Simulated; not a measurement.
Input for Al(Cl)(OH)2(NH3) (AlClH5NO2), SMILES N.[OH][Al]([OH])[Cl] (of its parts, which are bonded in the computed structure), neutral, multiplicity 1, PBE-D3(BJ)/def2-SVP.

Input:
```yaml
crystal:
  periodic: [false, false, false]
  atoms:
    - {symbol: Al, position_ang: [-0.27067212, -0.25959165, 0.00000000]}
    - {symbol: Cl, position_ang: [1.84303419, 0.12688121, -0.00000001]}
    - {symbol: O, position_ang: [-0.94397445, -0.76683877, 1.50289234]}
    - {symbol: H, position_ang: [-0.64371723, -1.52455030, 2.00926006]}
    - {symbol: O, position_ang: [-0.94397447, -0.76683879, -1.50289232]}
    - {symbol: H, position_ang: [-0.64371725, -1.52455032, -2.00926004]}
    - {symbol: N, position_ang: [-1.09408882, 1.55940852, -0.00000001]}
    - {symbol: H, position_ang: [-1.68056266, 1.65464293, -0.83262995]}
    - {symbol: H, position_ang: [-1.68056266, 1.65464294, 0.83262994]}
    - {symbol: H, position_ang: [-0.40207062, 2.31108633, -0.00000001]}
basis:
  gaussian:
    orbitals: def2-SVP
hamiltonian:
  xc: pbe
  dispersion: d3bj
relax: {f_tol: 0.002, max_steps: 200}
```

Program output:

```
WARN dft: RAYON_NUM_THREADS=1 ignored (pool sized by the plan → 1); use --threads N
Functional definition: PBE
integrals: 0.05 GiB planned
1136 factors; their error is unknown
mean field: 0.27 GiB planned
mean field evaluation 1: about -24749.2389 eV, gradient 9.6e1 eV
mean field evaluation 2: about -24685.2874 eV, gradient 1.9e2 eV
mean field evaluation 4: about -24765.4406 eV, gradient 1.4e1 eV
mean field evaluation 8: about -24765.8389 eV, gradient 2.4e-1 eV
mean field evaluation 16: about -24765.7848 eV, gradient 1.4e-4 eV
mean field -24765.78484434 eV, -910.1258061776 hartree, gradient 2.6e-5 eV, S^2 0.000000; 0 other end points of the search recorded, 0 dependent functions left out
the calculation of the forces begins
reference -24765.78488387 eV, -910.1258076303 hartree; 29, 29 occupied and 74, 74 virtual orbitals, 1136 factors
relax step   1: F+E_penalty+E_count = -24765.98766515 eV  Δ(F+E_penalty+E_count) = +0.000e0 eV  max|allowed force component| = 3.242e-1 eV/Å  Δτ_max = 0.0000 Å  (30 SCF iters, accepted)
these checks for a lower state are left out or cut short: starts, cluster_reference, orbital_swaps, neighbouring_geometries, increment
integrals: 0.05 GiB planned
1136 factors; their error is unknown
mean field: 0.27 GiB planned
mean field -24765.79650669 eV, -910.1262347609 hartree, gradient 1.2e-5 eV, S^2 0.000000; 0 other end points of the search recorded, 0 dependent functions left out
the calculation of the forces begins
reference -24765.79654637 eV, -910.1262362194 hartree; 29, 29 occupied and 74, 74 virtual orbitals, 1136 factors
relax step   2: F+E_penalty+E_count = -24765.99870354 eV  Δ(F+E_penalty+E_count) = -1.104e-2 eV  max|allowed force component| = 1.784e-1 eV/Å  Δτ_max = 0.0152 Å  (30 SCF iters, accepted)
these checks for a lower state are left out or cut short: starts, cluster_reference, orbital_swaps, neighbouring_geometries, increment
integrals: 0.05 GiB planned
1136 factors; their error is unknown
mean field: 0.27 GiB planned
mean field evaluation 32: about -24765.7999 eV, gradient 6.4e-4 eV
mean field -24765.79985575 eV, -910.1263578368 hartree, gradient 1.2e-5 eV, S^2 0.000000; 0 other end points of the search recorded, 0 dependent functions left out
the calculation of the forces begins
reference -24765.79989548 eV, -910.1263592970 hartree; 29, 29 occupied and 74, 74 virtual orbitals, 1136 factors
relax step   3: F+E_penalty+E_count = -24766.00153491 eV  Δ(F+E_penalty+E_count) = -2.831e-3 eV  max|allowed force component| = 6.423e-2 eV/Å  Δτ_max = 0.0113 Å  (29 SCF iters, accepted)
these checks for a lower state are left out or cut short: starts, cluster_reference, orbital_swaps, neighbouring_geometries, increment
integrals: 0.05 GiB planned
1136 factors; their error is unknown
mean field: 0.27 GiB planned
mean field -24765.80058562 eV, -910.1263846592 hartree, gradient 1.2e-5 eV, S^2 0.000000; 0 other end points of the search recorded, 0 dependent functions left out
the calculation of the forces begins
reference -24765.80062539 eV, -910.1263861205 hartree; 29, 29 occupied and 74, 74 virtual orbitals, 1136 factors
relax step   4: F+E_penalty+E_count = -24766.00231973 eV  Δ(F+E_penalty+E_count) = -7.848e-4 eV  max|allowed force component| = 4.091e-2 eV/Å  Δτ_max = 0.0048 Å  (30 SCF iters, accepted)
these checks for a lower state are left out or cut short: starts, cluster_reference, orbital_swaps, neighbouring_geometries, increment
integrals: 0.05 GiB planned
1136 factors; their error is unknown
mean field: 0.27 GiB planned
mean field -24765.80144239 eV, -910.1264161448 hartree, gradient 1.2e-5 eV, S^2 0.000000; 0 other end points of the search recorded, 0 dependent functions left out
the calculation of the forces begins
reference -24765.80148214 eV, -910.1264176056 hartree; 29, 29 occupied and 74, 74 virtual orbitals, 1136 factors
relax step   5: F+E_penalty+E_count = -24766.00333325 eV  Δ(F+E_penalty+E_count) = -1.014e-3 eV  max|allowed force component| = 3.766e-2 eV/Å  Δτ_max = 0.0186 Å  (29 SCF iters, accepted)
these checks for a lower state are left out or cut short: starts, cluster_reference, orbital_swaps, neighbouring_geometries, increment
integrals: 0.05 GiB planned
1136 factors; their error is unknown
mean field: 0.27 GiB planned
mean field -24765.80162658 eV, -910.1264229134 hartree, gradient 1.2e-5 eV, S^2 0.000000; 0 other end points of the search recorded, 0 dependent functions left out
the calculation of the forces begins
reference -24765.80166629 eV, -910.1264243730 hartree; 29, 29 occupied and 74, 74 virtual orbitals, 1136 factors
relax step   6: F+E_penalty+E_count = -24766.00366508 eV  Δ(F+E_penalty+E_count) = -3.318e-4 eV  max|allowed force component| = 1.560e-2 eV/Å  Δτ_max = 0.0111 Å  (29 SCF iters, accepted)
these checks for a lower state are left out or cut short: starts, cluster_reference, orbital_swaps, neighbouring_geometries, increment
integrals: 0.05 GiB planned
1136 factors; their error is unknown
mean field: 0.27 GiB planned
mean field evaluation 64: about -24765.8017 eV, gradient 2.1e-5 eV
mean field -24765.80165311 eV, -910.1264238886 hartree, gradient 2.1e-5 eV, S^2 0.000000; 0 other end points of the search recorded, 0 dependent functions left out
the calculation of the forces begins
reference -24765.80169281 eV, -910.1264253476 hartree; 29, 29 occupied and 74, 74 virtual orbitals, 1136 factors
relax step   7: F+E_penalty+E_count = -24766.00370145 eV  Δ(F+E_penalty+E_count) = -3.637e-5 eV  max|allowed force component| = 2.275e-3 eV/Å  Δτ_max = 0.0041 Å  (23 SCF iters, accepted)
these checks for a lower state are left out or cut short: starts, cluster_reference, orbital_swaps, neighbouring_geometries, increment
integrals: 0.05 GiB planned
1136 factors; their error is unknown
mean field: 0.27 GiB planned
mean field -24765.80160787 eV, -910.1264222258 hartree, gradient 1.2e-5 eV, S^2 0.000000; 0 other end points of the search recorded, 0 dependent functions left out
the calculation of the forces begins
reference -24765.80164758 eV, -910.1264236853 hartree; 29, 29 occupied and 74, 74 virtual orbitals, 1136 factors
relax step   8: F+E_penalty+E_count = -24766.00370827 eV  Δ(F+E_penalty+E_count) = -6.813e-6 eV  max|allowed force component| = 8.501e-3 eV/Å  Δτ_max = 0.0111 Å  (30 SCF iters, accepted)
these checks for a lower state are left out or cut short: starts, cluster_reference, orbital_swaps, neighbouring_geometries, increment
integrals: 0.05 GiB planned
1136 factors; their error is unknown
mean field: 0.27 GiB planned
mean field -24765.80167065 eV, -910.1264245330 hartree, gradient 5.2e-6 eV, S^2 0.000000; 0 other end points of the search recorded, 0 dependent functions left out
the calculation of the forces begins
reference -24765.80171036 eV, -910.1264259923 hartree; 29, 29 occupied and 74, 74 virtual orbitals, 1136 factors
relax step   9: F+E_penalty+E_count = -24766.00372058 eV  Δ(F+E_penalty+E_count) = -1.231e-5 eV  max|allowed force component| = 1.256e-3 eV/Å  Δτ_max = 0.0035 Å  (23 SCF iters, accepted)
integrals: 0.05 GiB planned
1136 factors; their error is unknown
mean field: 0.27 GiB planned
mean field evaluation 96: about -24765.8017 eV, gradient 7.6e-4 eV
mean field -24765.80167065 eV, -910.1264245330 hartree, gradient 5.2e-6 eV, S^2 0.000000; 1 other end points of the search recorded, 0 dependent functions left out
the calculation of the forces begins
reference -24765.80171036 eV, -910.1264259923 hartree; 29, 29 occupied and 74, 74 virtual orbitals, 1136 factors
Total energy: -24766.00376029 eV, -910.1338511902 hartree
Atom 0 at    -0.276480    -0.265460    -0.000000 Å, force     0.000335    -0.000769     0.000000 eV/Å
Atom 1 at     1.843714     0.135205    -0.000000 Å, force    -0.001025    -0.000164     0.000000 eV/Å
Atom 2 at    -0.962234    -0.770817     1.515774 Å, force     0.000725    -0.001152     0.000853 eV/Å
Atom 3 at    -0.623291    -1.543207     1.991818 Å, force    -0.000593     0.001256    -0.000851 eV/Å
Atom 4 at    -0.962234    -0.770817    -1.515774 Å, force     0.000725    -0.001152    -0.000853 eV/Å
Atom 5 at    -0.623291    -1.543207    -1.991818 Å, force    -0.000593     0.001256     0.000851 eV/Å
Atom 6 at    -1.098999     1.568407    -0.000000 Å, force     0.000968     0.001164     0.000000 eV/Å
Atom 7 at    -1.686433     1.672654    -0.839523 Å, force     0.000042    -0.000478    -0.000857 eV/Å
Atom 8 at    -1.686433     1.672654     0.839523 Å, force     0.000042    -0.000478     0.000857 eV/Å
Atom 9 at    -0.384626     2.308881     0.000000 Å, force    -0.000627     0.000517     0.000000 eV/Å
Dipole moment:    -0.482875     0.527870     0.000000 e Å
```

The run converged.
